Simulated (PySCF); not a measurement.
# Electron correlation in Te⁺ (tellurium, charge +1)

[Kr] 4d10 5s1 5p4, high-spin 4P determinant (an excited configuration). All numbers are calculated (PySCF 2.14, scalar relativity by spin-free X2C-1e, in x2c-QZVPPall). Frozen: [Kr] 4d10; 5 electrons correlated.

```json
{"level": "CCSD", "correlation energy (mhartree)": "-95.92"}
{"level": "(T)", "correlation energy (mhartree)": "-7.34"}
{"level": "CCSD(T)", "correlation energy (mhartree)": "-103.26"}
```

Diagnostics: T1 = 0.019, D1 = 0.0465, largest double amplitude 0.240.

A double-excitation amplitude exceeds 0.15, a sign of near-degeneracy.

Cost of the coupled-cluster step: of the order of 19 core-seconds, for 5 correlated electrons.

Iterations:

```
CC2 = 0
CCSD nocc = (np.int64(4), np.int64(1)), nmo = (89, 89)
frozen orbitals [[0, 1, 2, 3, 4, 5, 6, 7, 8, 9, 10, 11, 12, 13, 14, 15, 16, 17, 18, 19, 20, 21, 22], [0, 1, 2, 3, 4, 5, 6, 7, 8, 9, 10, 11, 12, 13, 14, 15, 16, 17, 18, 19, 20, 21, 22]]
max_cycle = 100
direct = 0
conv_tol = 1e-08
conv_tol_normt = 1e-06
diis_space = 8
diis_start_cycle = 0
Init t2, MP2 energy = -0.0693048607931171
Init E_corr(UCCSD) = -0.0693048608088773
cycle = 1  E_corr(UCCSD) = -0.0819163653456303  dE = -0.0126115045  norm(t1,t2) = 0.0796082
cycle = 2  E_corr(UCCSD) = -0.0868853479982888  dE = -0.00496898265  norm(t1,t2) = 0.0523566
cycle = 3  E_corr(UCCSD) = -0.0958285598213892  dE = -0.00894321182  norm(t1,t2) = 0.0379474
cycle = 4  E_corr(UCCSD) = -0.0954704837728518  dE = 0.000358076049  norm(t1,t2) = 0.00720829
cycle = 5  E_corr(UCCSD) = -0.096167062325067  dE = -0.000696578552  norm(t1,t2) = 0.00263484
cycle = 6  E_corr(UCCSD) = -0.0958692203855991  dE = 0.000297841939  norm(t1,t2) = 0.00152867
cycle = 7  E_corr(UCCSD) = -0.0958677646325192  dE = 1.45575308e-06  norm(t1,t2) = 0.000797867
cycle = 8  E_corr(UCCSD) = -0.0958773658372724  dE = -9.60120475e-06  norm(t1,t2) = 0.0014243
cycle = 9  E_corr(UCCSD) = -0.0959328977937799  dE = -5.55319565e-05  norm(t1,t2) = 0.000397743
cycle = 10  E_corr(UCCSD) = -0.0959152512518583  dE = 1.76465419e-05  norm(t1,t2) = 0.000135902
cycle = 11  E_corr(UCCSD) = -0.0959157749778829  dE = -5.23726025e-07  norm(t1,t2) = 2.81076e-05
cycle = 12  E_corr(UCCSD) = -0.0959162641010428  dE = -4.8912316e-07  norm(t1,t2) = 5.72212e-06
cycle = 13  E_corr(UCCSD) = -0.095916177359246  dE = 8.67417968e-08  norm(t1,t2) = 2.2912e-06
cycle = 14  E_corr(UCCSD) = -0.0959161825035223  dE = -5.14427635e-09  norm(t1,t2) = 1.51992e-06
cycle = 15  E_corr(UCCSD) = -0.0959161949431989  dE = -1.24396766e-08  norm(t1,t2) = 9.50599e-07
cycle = 16  E_corr(UCCSD) = -0.095916190273418  dE = 4.6697809e-09  norm(t1,t2) = 2.04013e-07
UCCSD converged
E(UCCSD) = -6790.415390802611  E_corr = -0.09591619027341801
UCCSD(T) correction = -0.00734036039765011
```
